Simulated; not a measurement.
Species: Cs V. Configuration: [Kr] 4d10 5s2 5p3. Calculated with a radial shooting solver on a logarithmic mesh with Libxc functionals: scalar-relativistic Kohn-Sham, MS2 meta-GGA, spin-polarised, spherical densities, finite nucleus; open shells are filled with parallel spins first (spin-orbit coupling, left out, can overturn this in heavy ions); meta-GGA in the generalised Kohn-Sham scheme; Fermi nuclear charge, rms radius 4.8041 fm.

Local quantities along the radius. ELF = 1/(1 + alpha^2) is the electron localisation function; alpha = (tau - tau_W)/tau_unif compares the Pauli kinetic energy density with that of the uniform gas (summed over spins); s = |grad rho|/(2 (3 pi^2)^(1/3) rho^(4/3)) is the reduced gradient; -r V(r) is the screened charge that the Kohn-Sham potential of spin up presents (atomic units); r v_xc is r times the local exchange-correlation potential of spin up (hartree bohr, multiplicative part alone). tau is taken from the large components.

r (bohr)	ELF	alpha	s	-r V(r)	r v_xc
0.002154	0.999	0.02563	0.5884	54.41	-0.1425
0.002872	0.999	0.02816	0.5504	54.21	-0.1769
0.003831	0.999	0.03242	0.5290	53.93	-0.2201
0.00511	0.998	0.03959	0.5227	53.57	-0.2732
0.006815	0.997	0.05202	0.5314	53.09	-0.3373
0.009017	0.995	0.07416	0.5554	52.49	-0.4118
0.01203	0.986	0.1197	0.5979	51.71	-0.5062
0.01604	0.953	0.2212	0.6576	50.74	-0.6282
0.02139	0.823	0.4639	0.7174	49.37	-0.6004
0.02853	0.509	0.9821	0.7043	47.63	-0.5194
0.03806	0.320	1.457	0.5117	45.66	-0.5718
0.05036	0.441	1.125	0.3055	43.34	-0.6452
0.06716	0.695	0.6629	0.3065	40.75	-0.9811
0.08958	0.735	0.6010	0.4344	37.43	-0.9862
0.1195	0.473	1.055	0.5111	33.70	-0.9073
0.1594	0.341	1.390	0.2996	29.72	-0.9393
0.2108	0.636	0.7572	0.2357	25.91	-1.284
0.2812	0.758	0.5657	0.4578	21.86	-1.395
0.3751	0.372	1.299	0.7025	17.84	-1.093
0.5003	0.279	1.608	0.2400	14.27	-1.051
0.6672	0.753	0.5733	0.2957	11.42	-1.554
0.8828	0.673	0.6965	0.6129	8.409	-1.028
1.177	0.313	1.481	0.7992	6.791	-1.032
1.57	0.508	0.9833	0.6703	6.050	-1.304
2.095	0.814	0.4784	1.124	5.357	-1.154
2.794	0.611	0.7978	2.619	4.382	-0.3539
3.696	0.091	3.160	7.527	4.418	-0.4159
4.93	0.001	30.86	32.85	4.156	-0.1557

On this mesh the ELF has minima near r = 0.038, 0.16, 0.43, 1.2 bohr, which separate the shells, and maxima near 0.078 (0.75), 0.28 (0.76), 0.77 (0.76), 2.1 (0.81).

The run behind this took 0.28 s on one thread (processor not recorded).
